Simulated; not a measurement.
All-electron atom: Sr XIV in [Ar] 3d7.

Calculated with a radial shooting solver on a logarithmic mesh with Libxc functionals: scalar-relativistic Kohn-Sham, r2SCAN, spin-polarised, spherical densities, finite nucleus; open shells are filled with parallel spins first (spin-orbit coupling, left out, can overturn this in heavy ions); meta-GGA in the generalised Kohn-Sham scheme; Fermi nuclear charge, rms radius 4.224 fm.

Energy parts (eV):
| part | energy |
|---|---|
| total | -84591.586 |
| kinetic | 86807.034 |
| electron-nucleus | -195372.607 |
| Hartree | 26552.803 |
| exchange-correlation | -2578.816 |

Orbitals (lengths in bohr, moments of r in powers of bohr):
orbital	occ.	eigenvalue (eV)	<r^2>
1s down	1	-16317.82	0.002068
1s up	1	-16317.81	0.002068
2s up	1	-2515.287	0.03494
2s down	1	-2509.040	0.03482
2p up	3	-2270.944	0.02759
2p down	3	-2266.323	0.02747
3s up	1	-650.5737	0.2549
3s down	1	-642.7126	0.2570
3p up	3	-570.2180	0.2584
3p down	3	-562.0773	0.2611
3d up	5	-441.2614	0.2391
3d down	2	-431.8624	0.2436

The highest occupied level is 3d down at -431.86 eV. The electron density at the nucleus is 6.19e+04 e/bohr^3 (large components only).

The calculation behind this took 0.1 s of wall time on one thread (processor not recorded).
